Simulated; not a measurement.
Species: Os+. Configuration: [Xe] 4f14 5d6 6s1 (the NIST ground configuration). Method: scalar-relativistic Kohn-Sham, BLYP, spin-unpolarised, spherical densities, finite nucleus; Fermi nuclear charge, rms radius 5.4126 fm; computed with a radial shooting solver on a logarithmic mesh with Libxc functionals.

Radial electron density D(r) = 4 pi r^2 rho(r):

```
   r/bohr * D(r) (the largest magnitude, 141, reaches the edge; | marks zero)
  0.00315 |               *
 0.003667 |                   *
 0.004304 |                      *
  0.00501 |                          *
  0.00588 |                              *
 0.006845 |                                 *
 0.008032 |                                    *
 0.009351 |                                      *
  0.01097 |                                        *
  0.01277 |                                        *
  0.01499 |                                       *
  0.01745 |                                     *
  0.02048 |                                    *
  0.02384 |                                   *
  0.02798 |                                     *
  0.03257 |                                        *
  0.03822 |                                              *
   0.0445 |                                                   *
  0.05222 |                                                      *
  0.06079 |                                                     *
  0.07134 |                                                 *
  0.08305 |                                            *
  0.09746 |                                          *
   0.1135 |                                           *
   0.1332 |                                                *
    0.155 |                                                  *
   0.1819 |                                             *
   0.2118 |                                    *
   0.2485 |                            *
   0.2893 |                          *
   0.3395 |                             *
   0.3952 |                               *
   0.4638 |                            *
     0.54 |                      *
   0.6336 |               *
   0.7377 |          *
   0.8657 |       *
    1.008 |      *
    1.183 |     *
    1.377 |   *
    1.616 |  *
    1.881 | *
    2.207 |*
     2.57 |*
    3.015 *
     3.51 *
    4.119 *
    4.796 *
    5.628 *
    6.552 *
    7.689 *
```

D(r) has 4 maxima, at r = 0.0119, 0.0548, 0.153, 0.402 bohr, and minima at 0.0229, 0.0982, 0.282 bohr, inside which lie 1.89, 11.04, 29.90 electrons.

The calculation behind this took 0.18 s (wall time) on one thread (processor not recorded).
